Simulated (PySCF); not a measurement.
A geometry optimisation on AuCl3(SMe2) (`C[S](C)->[Au]([Cl])([Cl])[Cl]`).

Computed with PBE0-D3(BJ)/def2-SVP geometry optimisation, gas phase, def2 core potentials past Kr (PySCF 2.14.0). Start geometry: GFN2-xTB. A driver script takes a list of jobs; this job's settings line and coordinates (Å) are shown.

Input:
```
{"job": {"xc": "PBE0", "basis": "def2-SVP", "d3": "d3bj", "grid": 1, "maxiter": 30, "shake": 0.03, "kind": "geom"}, "charge": 0, "multiplicity": 1}
Au     0.146470     1.728750    -0.814670
Cl     2.335910     1.795030    -0.588330
Cl     0.043090     4.056330    -1.020540
Cl    -2.082980     1.813780    -1.086130
S      0.061100    -0.676040    -0.747300
C     -1.433410    -1.029870     0.233920
C      1.372590    -1.060490     0.512870
H     -1.309240    -0.581040     1.212710
H     -1.512170    -2.108760     0.365030
H     -2.273640    -0.631450    -0.269610
H      1.066890    -0.610980     1.492840
H      1.420260    -2.132750     0.616100
H      2.195760    -0.614620     0.115300
```

Output:
```
step   0  E = -1993.09937307  max force = 0.077359
step   1  E = -1993.11299491  max force = 0.009791
step   2  E = -1993.11098224  max force = 0.015622
step   3  E = -1993.11564026  max force = 0.005414
step   4  E = -1993.11610216  max force = 0.002095
step   5  E = -1993.11623344  max force = 0.000649
step   6  E = -1993.11624835  max force = 0.000400
optimisation converged
```

Energies in Eh; «max force» is the largest Cartesian gradient component in Eh/bohr.

Q: Give the first gradient maximum in eV/Å.

A: With 1 Eh/bohr = 51.422 eV/Å, 3.978 eV/Å.

Q: How much energy does the optimisation release, in eV?

A: E(step 0) − E(last step) = 0.016875 Eh, which is 0.459 eV.

Main results: final energy -1993.11625 Eh after 6 steps; dipole 8.26 D.

Q: Give the final coordinates.

A: 0.085 Å rms from the input after alignment:
```
atom  x, y, z in Å
Au1    0.0852    1.8038   -0.8219
Cl2    2.3889    1.7947   -0.6130
Cl3    0.1104    4.0782   -1.0511
Cl4   -2.2124    1.7947   -1.0901
S5     0.0607   -0.5919   -0.6594
C6    -1.4181   -1.0413    0.2661
C7     1.3435   -1.0622    0.5135
H8    -1.4017   -0.5850    1.2645
H9    -1.4484   -2.1377    0.3300
H10   -2.2732   -0.6548   -0.3012
H11    1.1368   -0.6345    1.5033
H12    1.3721   -2.1598    0.5527
H13    2.2869   -0.6564    0.1289
```

Q: How long does this job take on Arm Neoverse V2, one thread, shared host with 96 logical CPUs at a one-minute load of 41? And the peak memory of the process?

A: About 1.8 min, with 0.72 GiB resident at the peak, the Python interpreter and its libraries included.
Labels such as C1 count atoms from 1, the log's own numbers from 0.
